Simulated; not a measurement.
Reaction (formal exchange of groups at a C–B bond): `BCB` + `CCN` → `BCC(C)N` + BH₃

Calculated with an electronic-structure code (gas phase, PBE0-D4/def2-TZVP geometries, no zero-point term in ΔE). CBS: MP2 limit from def2 TZ/QZ plus the TZ coupled-cluster correction, frozen cores. This one scheme is used for every species. DFT in def2-TZVPP. B3LYP here is the variant with VWN-RPA as its local correlation; programs differ in this. Each species was taken in one conformer, which may not be the lowest.

`BCB`:

Cartesian coordinates in Å:
```
B 0.966 -0.857 0.036
C -0.188 0.011 0.601
B -0.739 0.914 -0.534
H 0.750 -1.626 -0.855
H 2.080 -0.765 0.464
H 0.037 0.529 1.532
H -1.002 -0.727 0.728
H -0.697 2.107 -0.456
H -1.206 0.414 -1.516
```

`CCN`:

```xyz
10

C    -0.903    0.579    0.007
C    -0.009   -0.652   -0.004
N     1.422   -0.393   -0.008
H    -1.962    0.305    0.010
H    -0.721    1.202   -0.874
H    -0.714    1.192    0.894
H    -0.240   -1.266   -0.880
H    -0.232   -1.276    0.867
H     1.683    0.150    0.806
H     1.677    0.160   -0.818
```

`BCC(C)N`:

```xyz
15

B     1.970   -0.468    0.706
C     0.642   -0.864    0.018
C    -0.581    0.010    0.242
C    -0.404    1.370   -0.427
N    -1.776   -0.709   -0.187
H     1.995    0.327    1.604
H     2.995   -1.003    0.391
H     0.786   -1.067   -1.053
H     0.444   -1.866    0.444
H    -0.684    0.172    1.322
H    -1.279    2.005   -0.264
H    -0.271    1.250   -1.507
H     0.470    1.899   -0.035
H    -2.598   -0.127   -0.078
H    -1.707   -0.929   -1.176
```

BH₃:

Cartesian coordinates in Å:
```
B 0.000 0.000 0.000
H 0.118 0.549 -1.053
H 0.190 -1.175 0.085
H -0.308 0.626 0.968
```

```tsv
level	ΔE (kJ/mol)	difference from CCSD(T)/CBS
PBE-D4	70.0	12.2
r2SCAN-D4	67.4	9.6
PBE0-D4	66.1	8.3
B3LYP-D4	62.6	4.8
ωB97M-V	60.8	3.0
PBE	75.2	17.4
r2SCAN	69.1	11.3
PBE0	70.7	12.9
B3LYP	70.5	12.7
HF/def2-TZVPP	57.4	-0.4
MP2/def2-TZVPP	56.0	-1.8
CCSD(T)/def2-TZVPP	56.5	-1.3
HF/def2-QZVPP	57.7	-0.1
MP2/def2-QZVPP	56.8	-1.0
MP2/CBS(def2)	57.3	-0.5
CCSD/CBS(def2)	58.0	0.2
CCSD(T)/CBS	57.8	0
```

Largest T1 diagnostic among the species: 0.011.

From PBE to PBE0 (25 % exact exchange), in def2-TZVPP and without D4, ΔE moves by −4.4 kJ/mol. The D4 term adds −7.9 kJ/mol with B3LYP and −4.6 kJ/mol with PBE0; it sums over pairs of atoms, weighted by their polarisabilities, and B3LYP, whose exchange is more repulsive, gets the larger term.

CCSD(T)/CBS has its own doubt, a few kJ/mol and more with outer-core shells, so smaller differences from it don't rank the levels.

Wall times of runs on species here (4 to 15 atoms): PBE-D4/def2-TZVPP single point (4 runs), 0.65 to 3.7 s each on 2 to 4 threads; B3LYP-D4/def2-TZVPP single point (4 runs), 0.55 to 6.5 s each on 2 to 4 threads; B97M-V/def2-TZVPP single point (3 runs), 1.1 to 6.5 s each on 2 threads; wB97M-V/def2-TZVPP single point (4 runs), 1.5 to 15 s each on 2 to 4 threads; MP2/def2-QZVPP single point (3 runs), 8.5 to 43 s each on 2 to 4 threads; PBE0-D4/def2-TZVP vibrational analysis (3 runs), 3.5 to 60 s each on 2 threads. The processor was Arm Neoverse V1 (where recorded). Some hosts were shared, so the times are rough. The program was a development build.
